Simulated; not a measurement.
Isolated molecules relaxed with PBE0-D4/def2-TZVP; ΔE leaves out vibrations. CCSD(T)/CBS is the MP2 limit (def2-TZVPP, def2-QZVPP) plus CCSD(T) − MP2 in def2-TZVPP, frozen cores. This one scheme is used for every species. DFT in def2-TZVPP. One conformer a species, not always the lowest.

Reaction (substitution at a C–Al bond): `OB[CH2][AlH2]` + NH₃ → `NCBO` + `[AlH3]`

```csv
level,ΔE (kJ/mol),difference from CCSD(T)/CBS
PBE-D4,98.3,-3.6
r2SCAN-D4,104.7,2.8
ωB97X-V,92.6,-9.3
B2PLYP,98.9,-3.0
PBE0,98.6,-3.3
HF/def2-TZVPP,91.4,-10.5
CCSD(T)/def2-TZVPP,98.7,-3.2
MP2/def2-QZVPP,107.5,5.6
SCS-MP2/def2-QZVPP,101.2,-0.7
MP2/CBS(def2),108.6,6.7
CCSD(T)/CBS,101.9,0
```

Largest T1 diagnostic among the species: 0.012.

In def2-TZVPP, CCSD(T) changes the Hartree–Fock value by +7.3 kJ/mol (the triples alone add +0.8 kJ/mol) and MP2 changes it by +14.0 kJ/mol.

CCSD(T)/CBS has its own doubt, a few kJ/mol and more with outer-core shells, so smaller differences from it don't rank the levels.

Wall times of runs on species here (4 to 10 atoms): PBE0-D4/def2-TZVPP single point (4 runs), 0.35 to 3.6 s each; MP2/def2-QZVPP single point, 27 s. They ran on 2 threads of AMD EPYC 7R13 or Arm Neoverse V1 (where recorded). Some hosts were shared, and the program was a development build.
